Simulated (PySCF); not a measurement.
Geometries of 4 isomers of C4H10Si, from PBE0-D3(BJ)/def2-SVP geometry optimisation, gas phase (PySCF 2.14.0). One conformer each, no zero-point energy, no frequencies.

Question: Which is lowest in electronic energy at this level?
A.
```xyz
15
angstrom
Si     0.168    0.278    0.343
H      0.159    0.239    1.843
C      1.943    0.260   -0.280
H      2.472   -0.644    0.057
H      2.499    1.138    0.085
H      1.970    0.278   -1.381
C     -0.702    1.835   -0.257
H     -0.164    2.740    0.069
H     -1.730    1.888    0.132
H     -0.754    1.852   -1.357
C     -0.747   -1.245   -0.255
C     -1.277   -2.168    0.557
H     -0.859   -1.396   -1.338
H     -1.206   -2.082    1.648
H     -1.806   -3.050    0.178
```
B.
```xyz
15
angstrom
C     -1.484    1.465    0.633
C     -0.909    0.362    0.132
C     -1.583   -0.482   -0.914
Si     0.792   -0.165    0.742
C      2.016   -0.296   -0.682
H     -0.993    2.080    1.394
H     -2.475    1.798    0.301
H     -1.694   -1.525   -0.574
H     -0.986   -0.519   -1.841
H     -2.582   -0.097   -1.170
H      0.686   -1.505    1.409
H      1.267    0.830    1.753
H      2.102    0.664   -1.212
H      3.015   -0.578   -0.315
H      1.695   -1.061   -1.406
```
C.
```xyz
15
angstrom
C      2.784    0.371   -0.709
C      1.901   -0.138    0.151
C      0.544    0.426    0.438
C     -0.587   -0.539    0.062
Si    -2.317    0.126    0.412
H      2.567    1.284   -1.274
H      3.757   -0.098   -0.878
H      2.159   -1.058    0.693
H      0.472    0.666    1.514
H      0.423    1.381   -0.100
H     -0.471   -1.495    0.603
H     -0.523   -0.792   -1.010
H     -3.354   -0.873    0.008
H     -2.479    0.419    1.871
H     -2.553    1.393   -0.347
```
D.
```xyz
15
angstrom
C      0.433   -0.752    0.975
C     -0.777   -1.047    0.083
C     -1.323    0.280   -0.467
Si     0.248    1.305   -0.777
C      1.404    0.159    0.207
H      0.919   -1.682    1.314
H      0.085   -0.233    1.887
H     -1.548   -1.617    0.628
H     -0.454   -1.689   -0.756
H     -1.936    0.789    0.296
H     -1.961    0.146   -1.353
H      0.162    2.693   -0.224
H      0.623    1.411   -2.223
H      2.008   -0.433   -0.501
H      2.110    0.685    0.868
```

Answer: D. That is `C1CC[SiH2]C1`, 11.1 kcal/mol below the next.

| SMILES | atoms numbered as above | E (Eh) | relative (kcal/mol) | relative (kJ/mol) | dipole (D) |
| --- | --- | --- | --- | --- | --- |
| C1CC[SiH2]C1 | [CH2:1]1[CH2:2][CH2:3][SiH2:4][CH2:5]1 | -447.43375 | 0.0 | 0.0 | 0.70 |
| [H][Si](C)(C)C=C | – | -447.41610 | 11.1 | 46.3 | 0.55 |
| C=C(C)[SiH2]C | [CH2:1]=[C:2]([CH3:3])[SiH2:4][CH3:5] | -447.40635 | 17.2 | 71.9 | 0.88 |
| C=CCC[SiH3] | [CH2:1]=[CH:2][CH2:3][CH2:4][SiH3:5] | -447.38963 | 27.7 | 115.9 | 0.56 |

As drawn, the highest has a C=C bond outside aromatic rings, which the lowest lacks.

Cost: 4 timed runs behind this (PBE0-D3(BJ)/def2-SVP geometry optimisation; inputs of 15 atoms) needed 26 to 73 s of wall time each, on one thread of Arm Neoverse V2 (where recorded). Some hosts were shared, so the times are rough.
